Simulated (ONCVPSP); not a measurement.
## What one change does to a pseudopotential (Fr (Z = 87), ONCV)

```
Element                 : Fr (Z = 87)
Generator               : ONCVPSP 4.0.1
Type                    : optimised norm-conserving Vanderbilt (ONCV)
Functional              : PBE
Relativity              : scalar-relativistic
Frozen core             : [Xe] 4f14 5d10
Valence charge          : 9
Reference configuration : 6s2 6p6 7s1
Partial waves           : 6s+7s: rc 3.45 bohr, ncon 3, nbas 7, qcut 4 1/bohr, 2 projectors; 6p: rc 2.65 bohr, ncon 4, nbas 7, qcut 6.2 1/bohr, 2 projectors, debl 2.4 Ha; d scattering state at 0.44 Ha: rc 3.60 bohr, ncon 4, nbas 8, qcut 2.9 1/bohr, 2 projectors, debl 2.2 Ha
Local potential         : polynomial inside 1.95 bohr (lpopt 3, dvloc0 0 Ha)
Core correction         : none
```

In the d channel the program set the typed energies aside and used 0.050, 2.250 Ha.

All-electron outer shells of the reference configuration (PBE, scalar-relativistic, ld1.x):

| shell | level (eV) | outermost node (bohr) | outermost maximum (bohr) |
| --- | --- | --- | --- |
| 6s | -28.45 | 0.88 | 1.58 |
| 6p | -12.21 | 1.01 | 1.93 |
| 7s | -2.17 | 2.12 | 4.58 |

Change: s: rc 3.12.

Cutoffs: the cutoffs (Ha) at which the residual kinetic energy of the hardest occupied pseudo-wave falls to 1 and 0.1 mHa per electron; they do not see the model core or the augmentation charge, which bear on the density cutoff. Errors are all-electron minus pseudo energies relative to the spin-unpolarised reference configuration.

**Question.** How do hardness, ghosts and transferability respond?

**Answer.** The potential gets neither clearly harder nor softer (9.8 Ha and 12 Ha → 9.8 Ha and 12 Ha); the p channel sets the loose cutoff, while the largest relative change is in s, which becomes harder; the lowest positive-energy flag moves from s at 46.2 eV to none; of the 4 tests that both files solve, the error grows in 0 and shrinks in 1 by more than 15 % and 0.3 meV (median size 0.3 → 0.3 meV); neither file shows a bound ghost.

```tsv
quantity	base	changed
cutoff, loose	9.8 Ha	9.8 Ha
cutoff, tight	12 Ha	12 Ha
loose cutoff by channel	s 2.8 Ha, p 9.8 Ha	s 4.3 Ha, p 9.8 Ha
bound ghosts	none	none
GHOST(+) flags under 300 eV	s at 46.2 eV	none
error for 6s2 6p6 7s0, meV [ΔE 4.04 eV]	-0.1	0.0
error for 6s2 6p6 7s0.5, meV [ΔE 1.53 eV]	-0.1	-0.1
error for 6s2 6p6 7s0 7p1, meV [ΔE 1.61 eV]	+0.4	+0.5
error for 6s1 6p6 7s1, meV [ΔE 33.31 eV]	-294	-228
p: phases at 2.70 bohr within 0.05 rad from the reference energy up to (Ha; the scan ends near 5)	to the end of the scan	to the end of the scan
d: phases at 3.66 bohr within 0.05 rad from the reference energy up to (Ha; the scan ends near 5)	1.1	1.1
```

Of two timed runs behind this, the shorter took 3.9 s of wall time and the longer 4 s, on one thread (processor not recorded).
